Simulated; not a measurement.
All-electron atom: Pu4+ in [Xe] 4f14 5d9 5f5 6s2 6p6 (not the ground configuration).

All-electron calculation, scalar-relativistic Kohn-Sham, BLYP, spin-polarised, spherical densities, finite nucleus; open shells are filled with parallel spins first (spin-orbit coupling, left out, can overturn this in heavy ions); Fermi nuclear charge, rms radius 5.8948 fm. Program: a radial shooting solver on a logarithmic mesh with Libxc functionals.

Energy parts (eV):
| part | energy |
|---|---|
| total | -803932.02 |
| kinetic | 952781.82 |
| electron-nucleus | -2037610.27 |
| Hartree | 294237.33 |
| exchange-correlation | -13340.90 |

Orbitals (lengths in bohr, moments of r in powers of bohr; <r^-3> diverges for s and p1/2; r(max) is where P^2 peaks):
orbital  occ.  eigenvalue (eV)      <r^2>    r(max)  <r^-3>
1s up       1        -122233.8  0.0002464  0.007817       -
1s down     1        -122233.8  0.0002464  0.007817       -
2s up       1        -23086.16   0.003669   0.04673       -
2s down     1        -23085.92   0.003669   0.04673       -
2p up       3        -19057.48   0.003316   0.04016   52080
2p down     3        -19057.27   0.003316   0.04015   52080
3s up       1        -5905.161    0.02350    0.1324       -
3s down     1        -5904.460    0.02350    0.1324       -
3p up       3        -4792.066    0.02539    0.1357   12740
3p down     3        -4791.330    0.02539    0.1357   12740
3d up       5        -3854.446    0.02118    0.1110    1388
3d down     5        -3853.784    0.02118    0.1110    1389
4s up       1        -1558.192     0.1079    0.2945       -
4s down     1        -1557.587     0.1080    0.2945       -
4p up       3        -1194.602     0.1266    0.3156    3389
4p down     3        -1194.078     0.1266    0.3157    3388
4d up       5        -838.6109     0.1378    0.3185   338.2
4d down     5        -838.0207     0.1377    0.3185   338.1
4f up       7        -465.3500     0.1353    0.2754   76.30
4f down     7        -464.5273     0.1351    0.2755   76.32
5s up       1        -385.3778     0.4557    0.6084       -
5s down     1        -382.5061     0.4534    0.6072       -
5p up       3        -271.3737     0.5791    0.6764   826.9
5p down     3        -267.8156     0.5763    0.6748   835.0
5d up       5        -153.5694     0.7904    0.7602   68.59
5d down     4        -149.5323     0.7891    0.7578   69.18
6s up       1         -91.4521      2.078     1.269       -
6s down     1         -88.3887      2.121     1.276       -
6p up       3         -62.0731      3.019     1.498   152.4
6p down     3         -59.8750      3.114     1.513   144.8
5f up       5         -45.7683      1.690    0.9551   8.222
5f down     0         -42.1213      1.792    0.9580   7.938

The highest occupied level is 5f up at -45.768 eV. Spin moment in Bohr magnetons: 6. The density falls to 0.001 e/bohr^3 at r = 3.36 bohr. The spin density at the nucleus is -17.62 e/bohr^3 (1s -0.56, 2s -7.12, 3s -14.20, 4s 19.22, 5s -76.42, 6s 61.46). The electron density at the nucleus is 8.03e+06 e/bohr^3 (large components only).

Cost: the run behind this took 0.38 s of wall time on one thread (processor not recorded).
